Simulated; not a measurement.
## A family of molecules: the atomisation energy (no zero-point term)

Gas-phase molecules, one atom swapped for its congeners: C5H12 (neopentane) `CC(C)(C)C`; C4H12Si `CC(C)(C)[SiH3]`; C4H12Ge `C[C](C)(C)[GeH3]`; C4H12Sn `C[C](C)(C)[SnH3]`. All are singlets with charge 0.

Shapes, held fixed at every level: PBE0-D4/def2-TZVP. Programs: an electronic-structure code. Values in eV.

```csv
level,C5H12,C4H12Si,C4H12Ge,C4H12Sn
HF/def2-SVP,53.85,50.59,49.26,47.51
HF/def2-TZVPP,53.01,50.03,48.59,46.99
B3LYP-D4/def2-TZVPP,69.40,65.50,64.12,62.52
PBE0-D4/def2-TZVPP,69.73,65.58,64.31,62.66
B2PLYP/def2-TZVPP,68.71,64.76,63.47,61.79
MP2/def2-TZVPP,68.46,64.39,63.28,61.48
```

At MP2/def2-TZVPP the atomisation energy falls at every step, from 68.46 to 61.48 eV. Every level shows the same order. For atoms past krypton def2 sets carry core potentials with scalar relativity. Relativity is left out for Ge. Outer-core shells of Ge, Sn are correlated, in sets that cover them unevenly. Spin-orbit coupling, which grows down the group, is left out (summed over each molecule's free atoms 0.02, 0.03, 0.13, 0.32 eV).

Timing: 20 timed runs behind this (inputs of 17 atoms) took 2.8 s to 4.3 min of wall time each (median 18 s), on 2 to 8 threads of various AMD EPYC, Arm Neoverse and Intel Xeon processors, plus one NVIDIA H100 GPU for 5 of the runs. The hosts and some GPUs were shared, so the times are rough. The program was a development build.
